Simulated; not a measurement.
`C[SiH](O)[SiH](O)O` + `OC[SiH2]O` → `C[SiH](O)[SiH2]O` + `O[SiH2]C(O)O`  (redistribution)

Isolated molecules relaxed with PBE0-D4/def2-TZVP; ΔE leaves out vibrations. CBS: MP2 limit from def2 TZ/QZ plus the TZ coupled-cluster correction, frozen cores. Functionals use def2-TZVPP. B3LYP here is the variant with VWN-RPA as its local correlation; programs differ in this. Each species was taken in one conformer, which may not be the lowest.

```json
{"level": "B3LYP", "ΔE (eV)": "1.59"}
{"level": "MP2/def2-QZVPP", "ΔE (eV)": "1.70"}
```

Problem. What does CCSD(T)/CBS give? (Best estimate.)

Solution. Computed: +1.64 eV. The listed levels differ from it by -0.05, 0.06 eV.

Largest T1 diagnostic among the species: 0.012.

From PBE to PBE0 (25 % exact exchange), in def2-TZVPP and without D4, ΔE moves by +0.05 eV.

CCSD(T)/CBS has its own doubt, a few kJ/mol and more with outer-core shells, so smaller differences from it don't rank the levels.

Wall time of a run on species here: PBE0-D4/def2-TZVP vibrational analysis, 2.7 min. It ran on 2 threads of Arm Neoverse V1. Shared host; development build.
